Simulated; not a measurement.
Gas-phase electronic energies from the program, PBE0-D4/def2-TZVP geometries. CCSD(T)/CBS is the MP2 limit (def2-TZVPP, def2-QZVPP) plus CCSD(T) − MP2 in def2-TZVPP, frozen cores. DFT in def2-TZVPP. B3LYP here is the variant with VWN-RPA as its local correlation; programs differ in this. def2 core potentials past Kr. For Ta outer-core shells are correlated without core-valence functions, which leaves a few kJ/mol of doubt a bond. Each species was taken in one conformer, which may not be the lowest.

Reaction (redistribution): `[OH][Ta]([OH])([OH])([F])[F]` + `OC(O)(F)O[SiH3]` → `[OH][Ta]([OH])([F])([F])[F]` + `OC(O)(O)O[SiH3]`

(1) Is it downhill or uphill in electronic energy at CCSD(T)/CBS, and by how much? (Estimate.)

(2) What do these levels give: r2SCAN, B3LYP, MP2/def2-QZVPP, SCS-MP2/def2-QZVPP, HF/CBS(def2), MP2/CBS(def2)? (Best estimate.)

Largest T1 diagnostic among the species: 0.018.

## Answers

(1) The calculation gave: Downhill: ΔE = -0.28 eV.

(2) The calculation gave: r2SCAN -0.31, B3LYP -0.30, MP2/def2-QZVPP -0.29, SCS-MP2/def2-QZVPP -0.29, HF/CBS(def2) -0.27, MP2/CBS(def2) -0.29 eV.

Wall-clock times of runs on species here: CCSD(T)/def2-TZVPP single point (4 runs), 7.5 s to 5.5 min each. They ran on 2 to 4 threads of various AMD EPYC, Arm Neoverse and Intel Xeon processors (where recorded), plus one NVIDIA H100 GPU for one of the runs. Some shared hosts and GPUs; development build.
